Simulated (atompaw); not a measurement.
# Er (Z = 68) PAW (atompaw): all-electron and pseudo phase curves

atompaw 4.2.0.5 input, output lines left out:

```
Er 68
GGA-PBESOL scalarrelativistic loggrid 2001 logderivrange -2 5 176
6 6 5 4 0 0
6 1 0
5 2 1
4 3 11
0 0 0
c
c
c
c
c
v
c
c
c
c
v
c
c
v
c
2
3.00 2.65 3.00 2.40
y
3.55
n
y
1.7
n
y
0.45
n
bloechl sinc
bessel
```

The phase is arctan(r·u′/u) with u = r·R(r), unwrapped; energies in Ry, scanned from -2 to 5 Ry. A pole is an energy at which the radial function vanishes at the test radius. The pseudo phase is shifted by a multiple of π to meet the all-electron one at the reference energy, and phase errors are pseudo minus all-electron; the curves can meet again beyond the range given. Levels narrower than the energy grid can be missing from the lists of poles.

```json
{"channel": "s", "radius (bohr)": "3.00", "reference energy (Ry)": "-0.33", "poles, all-electron": "1.79", "poles, pseudo": "1.77, 4.65", "unbroken range about the reference energy with phases within 0.05 rad": "below 4.3", "phase error 1 Ry above the reference energy (rad)": "-0.003"}
{"channel": "p", "radius (bohr)": "3.00", "reference energy (Ry)": "-0.10", "poles, all-electron": "3.08", "poles, pseudo": "-1.24, 3.14", "unbroken range about the reference energy with phases within 0.05 rad": "-1.0 to 4.9", "phase error 1 Ry above the reference energy (rad)": "+0.005"}
{"channel": "d", "radius (bohr)": "3.00", "reference energy (Ry)": "-0.15", "poles, all-electron": "0.45", "poles, pseudo": "0.45", "unbroken range about the reference energy with phases within 0.05 rad": "the whole range", "phase error 1 Ry above the reference energy (rad)": "+0.000"}
```

Note: ghost state, extra bound levels that the all-electron valence spectrum of the same l lacks: p at -17.3 eV. A true bound ghost makes a file unfit for plane-wave use.

Phases in the s channel:

```tsv
E (Ry)	all-electron	pseudo
-2.00	1.279	1.276
-1.52	1.210	1.207
-1.04	1.075	1.073
-0.56	0.706	0.705
-0.08	-0.446	-0.447
0.40	-1.187	-1.190
0.88	-1.410	-1.413
1.36	-1.512	-1.515
1.84	-1.577	-1.579
2.32	-1.626	-1.628
2.80	-1.673	-1.675
3.28	-1.728	-1.728
3.76	-1.804	-1.804
4.24	-1.943	-1.976
4.72	-2.321	-4.926
```

Timing: the atompaw run behind this took 53 s of wall time on one thread (processor not recorded).
